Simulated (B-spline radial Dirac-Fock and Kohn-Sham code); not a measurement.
These are calculated numbers from an atomic code on a B-spline grid; the model is ΔSCF Dirac-Fock with Breit, self-energy and vacuum polarisation, finite nucleus, configuration average. Free atoms and ions in their tabulated ground configurations, energies from the vacuum level.

Problem. Order these levels by binding energy, lowest first.
A. Pm⁴⁺ 4f
B. Es⁺ 6p1/2
C. Sg⁵⁺ 6d
D. Ge³⁺ 4s
E. Mn²⁺ 3d
F. Es⁴⁺ 5f

Solution. E (30.26 eV), D (44.60 eV), B (47.01 eV), F (55.80 eV), C (57.06 eV), A (58.55 eV).
